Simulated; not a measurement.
Isolated molecules relaxed with PBE0-D4/def2-TZVP; ΔE leaves out vibrations. CCSD(T)/CBS is the MP2 limit (def2-TZVPP, def2-QZVPP) plus CCSD(T) − MP2 in def2-TZVPP, frozen cores. This one scheme is used for every species. DFT in def2-TZVPP. B3LYP here is the variant with VWN-RPA as its local correlation; programs differ in this. For Ge outer-core shells are correlated without core-valence functions, which leaves a few kJ/mol of doubt a bond. Scalar relativity is left out up to krypton. Each species was taken in one conformer, which may not be the lowest.

`C[S][Ge][OH]` + NH₃ → `C[S][Ge][NH2]` + H₂O  (ligand exchange at a Ge–O bond)

```csv
level,ΔE (kJ/mol),difference from CCSD(T)/CBS
PBE-D4,22.5,5.9
r2SCAN-D4,22.5,5.9
PBE0-D4,18.3,1.7
B3LYP-D4,22.8,6.2
ωB97X-V,22.0,5.4
ωB97M-V,21.7,5.1
B2PLYP,23.5,6.9
PBE,24.3,7.7
r2SCAN,23.0,6.4
PBE0,19.9,3.3
B3LYP,25.8,9.2
HF/def2-TZVPP,22.3,5.7
MP2/def2-TZVPP,17.0,0.4
SCS-MP2/def2-TZVPP,19.6,3.0
CCSD/def2-TZVPP,18.3,1.7
CCSD(T)/def2-TZVPP,18.7,2.1
HF/def2-QZVPP,22.4,5.8
MP2/def2-QZVPP,15.7,-0.9
SCS-MP2/def2-QZVPP,18.4,1.8
CCSD/def2-QZVPP,17.8,1.2
CCSD(T)/def2-QZVPP,18.1,1.5
HF/CBS(def2),22.4,5.8
MP2/CBS(def2),14.8,-1.8
CCSD/CBS(def2),16.1,-0.5
CCSD(T)/CBS,16.6,0
```

Largest T1 diagnostic among the species: 0.014.

From PBE to PBE0 (25 % exact exchange), in def2-TZVPP and without D4, ΔE moves by −4.4 kJ/mol. In def2-TZVPP, CCSD(T) changes the Hartree–Fock value by −3.5 kJ/mol (the triples alone add +0.4 kJ/mol) and MP2 changes it by −5.3 kJ/mol.

CCSD(T)/CBS has its own doubt, a few kJ/mol and more with outer-core shells, so smaller differences from it don't rank the levels.

Wall-clock times of runs on species here (3 to 9 atoms): B97M-V/def2-TZVPP single point (2 runs), 0.55 to 1.2 s each on 2 threads; PBE0-D4/def2-TZVP relaxation (4 runs), 0.8 to 24 s each on 2 threads, plus one NVIDIA H100 GPU for 2 of the runs. The processor was AMD EPYC 7R13 (where recorded). Some hosts and some GPUs were shared, so the times are rough. The program was a development build.
